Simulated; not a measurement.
Ba IV, configuration [Kr] 4d9.5 5s2 5p5 6p0.5 (fractional occupations, a model configuration).

All-electron calculation, scalar-relativistic Kohn-Sham, LDA (Slater exchange, Perdew-Wang correlation), spin-unpolarised, spherical densities, point nucleus. Program: a radial shooting solver on a logarithmic mesh with Libxc functionals.

Energy parts (Ry):
part                       energy
total                 -16251.0056
kinetic                17152.6198
electron-nucleus      -39207.7799
Hartree                 6184.0773
exchange-correlation    -379.9228

Orbitals (lengths in bohr, moments of r in powers of bohr; <r^-3> diverges for s and p1/2; r(max) is where P^2 peaks):
orbital  occ.  eigenvalue (Ry)      <r^2>  <r^-3>   r(max)      <r^4>
1s          2        -2738.293  0.0008897       -  0.01644  2.079e-06
2s          2        -435.1000    0.01423       -  0.09296  0.0003475
2p          6        -390.6322    0.01130    7020  0.07464  0.0002527
3s          2        -93.83214    0.09764       -   0.2666    0.01445
3p          6        -79.57510    0.09762    1380   0.2608    0.01509
3d         10        -58.81847    0.08393   189.9   0.2149    0.01273
4s          2        -20.34802     0.5100       -   0.6241     0.3789
4p          6        -15.72680     0.5778   293.4   0.6522     0.5002
4d        9.5         -9.00557     0.7288   32.71   0.6922     0.8656
5s          2         -4.55739      2.763       -    1.436      11.02
5p          5         -3.35866      3.587   47.29    1.607      18.97
6p        0.5         -1.25485      17.77   10.21    3.784      436.9

The highest occupied level is 6p at -17.073 eV. The density falls to 0.001 e/bohr^3 at r = 4.07 bohr.

Run time: the calculation behind this needed 0.17 s (wall time) on one thread (processor not recorded).
